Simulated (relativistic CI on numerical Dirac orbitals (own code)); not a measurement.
# Energy levels of Lv¹²⁺

Computed by Dirac-Coulomb-Breit CI, orbitals from a KLI potential per configuration, model QED (radiative potential, 1s self-energy scaled to tabulated hydrogen-like ionisation energies up to Z = 110 and extrapolated), unscaled Slater integrals (own radial code, finite nucleus).

CI space (outside the closed core [Xe] 4f14 5d10): 5f¹⁴6s²6p⁶6d⁴, 5f¹⁴6s²6p⁶6d³7s, 5f¹⁴6s²6p⁶6d³6f, 5f¹⁴6s²6p⁵6d⁵, 5f¹⁴6s²6p⁶6d³7p, 5f¹⁴6s²6p⁶6d²7s7p, 5f¹⁴6s²6p⁶6d²6f7s, 5f¹⁴6s²6p⁶6d³6g, 5f¹⁴6s²6p⁶6d³5g, 5f¹⁴6s²6p⁶6d³7d, 5f¹⁴6s²6p⁶6d³8s, 5f¹⁴6s²6p⁶6d²5g7p, 5f¹⁴6s6p⁶6d⁵, 5f¹⁴6s²6p⁶6d²5g6f, 5f¹⁴6s²6p⁵6d⁴7s, 5f¹⁴6s²6p⁶6d³8p, 5f¹⁴6s²6p⁶6d³7f, 5f¹³6s²6p⁶6d⁵, 5f¹⁴6s²6p⁶6d²6g7p, 5f¹⁴6s²6p⁶6d³9s, 5f¹⁴6s²6p⁵6d⁴8s, 5f¹⁴6s²6p⁶6d²7s², 5f¹⁴6s²6p⁶6d6f7s², 5f¹⁴6s²6p⁶6d7s²7p, 5f¹⁴6s²6p⁶6d6g7s², 5f¹⁴6s²6p⁶6d5g7s², 5f¹⁴6s²6p⁶6d²6f², 5f¹⁴6s²6p⁶6d6f²7s, 5f¹⁴6s²6p⁶6d6f³, 5f¹⁴6s²6p⁶6d6f²7p, 5f¹⁴6s²6p⁶6d6f²6g, 5f¹⁴6s²6p⁶6d5g6f², 5f¹⁴6s²6p⁶6d²5g7s, 5f¹⁴6s²6p⁶6d5g6f7s, 5f¹⁴6s²6p⁶6d5g7s7p, 5f¹⁴6s²6p⁶6d5g6g7s, 5f¹⁴6s²6p⁶6d5g²7s, 5f¹⁴6s²6p⁶6d²7p², 5f¹⁴6s²6p⁶6d7s7p², 5f¹⁴6s²6p⁶6d6f7p², 5f¹⁴6s²6p⁶6d7p³, 5f¹⁴6s²6p⁶6d6g7p², 5f¹⁴6s²6p⁶6d5g7p². Double excitations out of closed p, d and f shells are left out; levels of such configurations are missing from the list, as are those of other unlisted configurations, and high levels can miss mixing partners. These lack a partner that the ground configuration has and come out too high: 5f¹⁴6s²6p⁶6d³7d, 5f¹⁴6s²6p⁶6d³8s, 5f¹⁴6s²6p⁵6d⁴7s, 5f¹⁴6s²6p⁶6d³8p, 5f¹⁴6s²6p⁶6d³7f.

The lowest level is 5f¹⁴6s²6p⁶6d⁴ ³P0, with 58 % of that term; Hund's rules for 5f¹⁴6s²6p⁶6d⁴ give ⁵D with J = 0, of which the calculation keeps J, while another term leads.

| No. | Configuration | Term | J | E (cm⁻¹) | % | Lifetime (s) | jj configuration (%) |
| --- | --- | --- | --- | --- | --- | --- | --- |
| 1 | 5f¹⁴6s²6p⁶6d⁴ | ³P | 0 | 0.0 | 58 |  | 6d3/2^4 (97) |
| 2 | 5f¹⁴6s²6p⁶6d⁴ | ⁵D | 1 | 46321.5 | 60 | 3.88e-04 | 6d3/2^3 6d5/2 (98) |
| 3 | 5f¹⁴6s²6p⁶6d⁴ | ⁵D | 2 | 62645.2 | 43 | 1.01e-02 | 6d3/2^3 6d5/2 (88) |
| 4 | 5f¹⁴6s²6p⁶6d⁴ | ³F | 4 | 63003.4 | 29 |  | 6d3/2^3 6d5/2 (97) |
| 5 | 5f¹⁴6s²6p⁶6d⁴ | ³F | 3 | 67679.3 | 28 | 3.40e-01 | 6d3/2^3 6d5/2 (91) |
| 6 | 5f¹⁴6s²6p⁶6d⁴ | ⁵D | 0 | 103864.1 | 65 | 1.33e-04 | 6d3/2^2 6d5/2^2 (96) |
| 7 | 5f¹⁴6s²6p⁶6d⁴ | ⁵D | 2 | 105452.9 | 44 | 2.03e-04 | 6d3/2^2 6d5/2^2 (90) |
| 8 | 5f¹⁴6s²6p⁶6d⁴ | ³H | 4 | 108738.5 | 40 | 3.76e-04 | 6d3/2^2 6d5/2^2 (96) |
| 9 | 5f¹⁴6s²6p⁶6d⁴ | ⁵D | 3 | 109990.8 | 47 | 3.66e-04 | 6d3/2^2 6d5/2^2 (89) |
| 10 | 5f¹⁴6s²6p⁶6d⁴ | ³H | 5 | 116867.8 | 67 | 6.85e-04 | 6d3/2^2 6d5/2^2 (99) |
| 11 | 5f¹⁴6s²6p⁶6d⁴ | ³P | 1 | 118016.1 | 44 | 3.35e-04 | 6d3/2^2 6d5/2^2 (93) |
| 12 | 5f¹⁴6s²6p⁶6d⁴ | ³H | 6 | 121810.3 | 50 | 2.95e-01 | 6d3/2^2 6d5/2^2 (98) |
| 13 | 5f¹⁴6s²6p⁶6d⁴ | ³F | 3 | 124622.7 | 44 | 4.96e-04 | 6d3/2^2 6d5/2^2 (95) |
| 14 | 5f¹⁴6s²6p⁶6d⁴ | ³D | 2 | 125329.1 | 33 | 1.12e-03 | 6d3/2^2 6d5/2^2 (94) |
| 15 | 5f¹⁴6s²6p⁶6d⁴ | ³G | 4 | 126223.7 | 56 | 1.56e-03 | 6d3/2^2 6d5/2^2 (97) |
| 16 | 5f¹⁴6s²6p⁶6d⁴ | ³F | 2 | 140260.9 | 49 | 2.23e-04 | 6d3/2^2 6d5/2^2 (93) |
| 17 | 5f¹⁴6s²6p⁶6d⁴ | ³F | 4 | 146698.1 | 64 | 6.62e-04 | 6d3/2^2 6d5/2^2 (89) |
| 18 | 5f¹⁴6s²6p⁶6d⁴ | ³P | 2 | 158848.2 | 37 | 1.54e-03 | 6d3/2^2 6d5/2^2 (87) |
| 19 | 5f¹⁴6s²6p⁶6d⁴ | ³F | 3 | 167726.0 | 43 | 1.32e-04 | 6d3/2 6d5/2^3 (95) |
| 20 | 5f¹⁴6s²6p⁶6d⁴ | ⁵D | 4 | 167859.9 | 30 | 1.54e-04 | 6d3/2 6d5/2^3 (88) |
| 21 | 5f¹⁴6s²6p⁶6d⁴ | ³P | 0 | 172269.2 | 61 | 3.06e-04 | 6d3/2^2 6d5/2^2 (61) |
| 22 | 5f¹⁴6s²6p⁶6d⁴ | ³D | 1 | 172927.4 | 56 | 1.05e-04 | 6d3/2 6d5/2^3 (94) |
| 23 | 5f¹⁴6s²6p⁶6d⁴ | ³G | 5 | 176164.2 | 67 | 2.74e-04 | 6d3/2 6d5/2^3 (99) |
| 24 | 5f¹⁴6s²6p⁶6d⁴ | ¹I | 6 | 178685.3 | 50 | 3.11e-04 | 6d3/2 6d5/2^3 (98) |
| 25 | 5f¹⁴6s²6p⁶6d⁴ | ³F | 2 | 183022.3 | 50 | 1.58e-04 | 6d3/2 6d5/2^3 (89) |
| 26 | 5f¹⁴6s²6p⁶6d⁴ | ¹F | 3 | 186500.6 | 36 | 2.21e-04 | 6d3/2 6d5/2^3 (96) |
| 27 | 5f¹⁴6s²6p⁶6d⁴ | ¹S | 0 | 198880.4 | 77 | 3.16e-04 | 6d3/2 6d5/2^3 (54) |
| 28 | 5f¹⁴6s²6p⁶6d⁴ | ³P | 1 | 201587.4 | 89 | 1.68e-04 | 6d3/2 6d5/2^3 (96) |
| 29 | 5f¹⁴6s²6p⁶6d⁴ | ³F | 3 | 202797.1 | 67 | 2.50e-04 | 6d3/2 6d5/2^3 (98) |
| 30 | 5f¹⁴6s²6p⁶6d⁴ | ¹G | 4 | 205299.7 | 67 | 1.94e-04 | 6d3/2 6d5/2^3 (94) |

Energies count from the lowest computed level; lifetimes are radiative, by E1, M1, E2, M2, E3 decay to levels of this space only; some are left blank where a channel outside the calculation adds to the decay or the decay crosses a small, uncertain gap. Filled j subshells are mostly left out of the jj labels.

The mean weight of the leading LS term, summed over parents, in these 30 levels is 52 %, and that of the leading jj configuration (from the same eigenvectors) 92 %, so jj coupling describes them better and the LS labels are nominal.

At this charge energies of transitions that change n are usually good to better than 1 %, and those within a shell (Δn = 0) to a few per cent. Terms inside the open d or f shell come out 10 to 20 % too wide with unscaled integrals. Levels and lines within the n = 5 or 6 shells can be off by up to 10 % or somewhat more, and those that change n by about 2 %, since core polarisation is missing.

LS names give the leading component of a level, which can be under half, so a name can repeat, a term be missing and a line seem to break the LS rules.

The calculation behind this took 22 s on one thread of Arm Neoverse V1. The host was shared, so the time is rough.
